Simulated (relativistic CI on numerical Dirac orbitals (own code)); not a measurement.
# Mc⁵⁺: q coefficients and field-shift factors

Calculated at this level of theory: Dirac-Coulomb-Breit CI, KLI orbitals optimised for each configuration, valence Slater integrals scaled by 0.85, P86 correlation energy added to each configuration, derivatives by finite differences, QED left out (own radial code, finite nucleus).

Configurations in the expansion (outside the closed core [Rn] 5f14): 6d9.7s, 6d10, 6d8.7s2, 6d9.7p, 6d9.7d, 6d8.7s.6f, 6d8.7s.7p, 6d7.7s2.7p. Levels of other configurations are missing.

With x = (α/α₀)² − 1 an excitation energy changes as ω = ω₀ + qx; K = 2q/ω₀ is the relative enhancement. Terms are leading LS components, so labels can repeat. The field-shift factor is F = δν/δ⟨r²⟩ for the transition from the lowest level.

Lowest level 6d10 1S_0.

| Level | ω₀ (cm⁻¹) | q (cm⁻¹) | K | F (GHz/fm²) |
| --- | --- | --- | --- | --- |
| 6d9.7s 3D_3 | 41396.5 | -295500 | -14.3 | 2420 |
| 6d9.7s 3D_2 | 47550.8 | -295200 | -12.4 | 2420 |
| 6d9.7s 3D_1 | 80689.9 | -266300 | -6.6 | 2500 |
| 6d9.7s 3D_2 | 83389.4 | -306800 | -7.36 | 2780 |
| 6d8.7s2 3F_4 | 94399.8 | -598700 | -12.7 | 4910 |
| 6d8.7s2 3P_2 | 106021.3 | -550400 | -10.4 | 4540 |
| 6d8.7s2 3P_0 | 120290.8 | -591600 | -9.84 | 4860 |
| 6d8.7s2 3F_3 | 131325.8 | -571200 | -8.7 | 5000 |
| 6d8.7s2 3P_2 | 140207.4 | -567900 | -8.1 | 4970 |
| 6d9.7p 3P°_2 | 141337.7 | -260400 | -3.68 | 793 |
| 6d8.7s2 3P_1 | 143878.6 | -571600 | -7.95 | 5000 |
| 6d9.7p 3F°_3 | 144733.0 | -250700 | -3.46 | 737 |
| 6d8.7s2 1G_4 | 145911.3 | -572400 | -7.85 | 5000 |
| 6d8.7s.7p 5D°_4 | 173094.4 | -549200 | -6.35 | 3100 |
| 6d8.7s2 3F_2 | 176217.7 | -540400 | -6.13 | 5060 |
| 6d9.7p 3F°_2 | 177962.7 | -317100 | -3.56 | 1460 |
| 6d8.7s.7p 3G°_5 | 184684.5 | -542600 | -5.88 | 3100 |
| 6d9.7p 3D°_1 | 185068.7 | -364600 | -3.94 | 1870 |
| 6d8.7s.7p 5P°_2 | 186011.9 | -497300 | -5.35 | 2740 |
| 6d8.7s.7p 3D°_3 | 190275.8 | -530700 | -5.58 | 3010 |
| 6d8.7s.7p 3G°_4 | 192258.2 | -528500 | -5.5 | 3000 |
| 6d8.7s.7p 3D°_3 | 194726.3 | -530000 | -5.44 | 3010 |
| 6d8.7s.7p 3F°_2 | 197650.8 | -490200 | -4.96 | 2730 |

At this charge configurations can still be misplaced by up to about 7 % of their energy. Levels and lines within the n = 5 or 6 shells can be off by up to 10 % or somewhat more, and those that change n by about 2 %, since core polarisation is missing.
